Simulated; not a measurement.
Consider the isomerisation: `F/C=C(\[SiH3])S` → `F[Si]1(S)CC1`.

Calculated with an electronic-structure code (gas phase, PBE0-D4/def2-TZVP geometries, no zero-point term in ΔE). CBS: MP2 limit from def2 TZ/QZ plus the TZ coupled-cluster correction, frozen cores. DFT in def2-TZVPP. B3LYP here is the variant with VWN-RPA as its local correlation; programs differ in this. One conformer a species, not always the lowest.

```csv
level,ΔE (kcal/mol),difference from CCSD(T)/CBS
PBE-D4,-61.7,3.3
PBE0-D4,-65.1,-0.1
ωB97M-V,-64.9,0.1
PBE,-61.9,3.1
PBE0,-65.3,-0.3
B3LYP,-60.6,4.4
MP2/def2-TZVPP,-67.7,-2.7
HF/CBS(def2),-61.1,3.9
MP2/CBS(def2),-69.5,-4.5
CCSD/CBS(def2),-65.8,-0.8
CCSD(T)/CBS,-65.0,0
```

Largest T1 diagnostic among the species: 0.013.

From PBE to PBE0 (25 % exact exchange), in def2-TZVPP and without D4, ΔE moves by −3.4 kcal/mol. In def2-TZVPP, CCSD(T) changes the Hartree–Fock value by −2.7 kcal/mol (the triples alone add +0.8 kcal/mol) and MP2 changes it by −7.1 kcal/mol.

CCSD(T)/CBS has its own doubt, a few kJ/mol and more with outer-core shells, so smaller differences from it don't rank the levels.

Wall-clock times of runs on species here (10 atoms): PBE-D4/def2-TZVPP single point (2 runs), 1.1 to 1.9 s each; PBE0-D4/def2-TZVP vibrational analysis, 2.3 min. They ran on 4 threads of AMD EPYC 9R45 or Arm Neoverse V2 (where recorded). Some hosts were shared, and the program was a development build.
